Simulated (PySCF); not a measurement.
Species: C5H9OSi (doublet state).
Z-matrix (Å and degrees, GFN2-xTB geometry), rows numbered from 1:
```
O 
C   1  1.4066
C   2  1.5363  1  113.86
C   3  1.4906  2  111.31  1    67.94
C   4  1.3712  3  117.33  2   118.37
C   5  1.3891  4  117.14  3     2.09
Si  6  1.8607  5  110.28  4     0.67
H   1  0.9633  2  108.61  3   -60.64
H   2  1.0923  1  105.15  3  -119.94
H   2  1.0997  1  110.54  3   123.33
H   3  1.0950  2  106.34  1   -50.71
H   4  1.0809  3  120.69  2   -61.62
H   5  1.0818  4  121.02  3  -178.34
H   6  1.0766  5  120.96  4  -179.86
H   7  1.4668  3  112.21  2    -0.08
H   7  1.4675  3  111.42  2   123.77
```

The hyperfine couplings belong to this conformer and change with its torsions.

As a line formula: `OC[C@H]1C=C[CH][SiH2]1` [radical].

Computed with UKS B3LYP, pcH-1 on C H O Si, non-relativistic, mean-field spin-orbit, GIAO (PySCF). Isolated species at its GFN2-xTB geometry (one conformer only). A GFN2-xTB geometry isn't a minimum of the functional, and hyperfine couplings can be far from their values at a DFT geometry. The SCF solution wasn't tested for stability. ⟨S²⟩ is 0.773 where a pure state has 0.75.

The Mulliken spin populations are largest on C6 (+0.66), C4 (+0.63) and C5 (-0.25). The angles at C6 add up to 360.0°, so it is planar.

**Question.** McConnell's relation a(H) = Q·ρ ties the coupling of a proton on a planar π carbon to the spin population of that carbon. What Q do the computed values give?

**Answer.** 
| H | C | ρ(C) | a(H) (G) | a/ρ (G) |
| --- | --- | --- | --- | --- |
| H12 | C4 | +0.634 | -14.21 | -22.4 |
| H13 | C5 | -0.248 | +3.72 | -15.0 |
| H14 | C6 | +0.656 | -13.93 | -21.3 |

A least-squares line through the origin gives Q = -21.3 G with Mulliken populations. In McConnell's picture π spin on carbon polarises the C–H bond and leaves opposite spin at the proton, which makes Q negative, as found here. Where ρ is negative the coupling is positive.

**Question.** Leave H14 and its like out of the fit. How well does the relation then predict its coupling?

**Answer.** The other protons give Q = -21.4 G, so a = -21.4 × 0.656 ≈ -14.06 G, against the computed -13.93 G.

Couplings in gauss use g_iso = 2.0026.

Cost: the PySCF run behind this (16 atoms in its input) took 79 s on one thread of Arm Neoverse V1, with a peak memory of 1 GiB. The host was shared with other jobs.
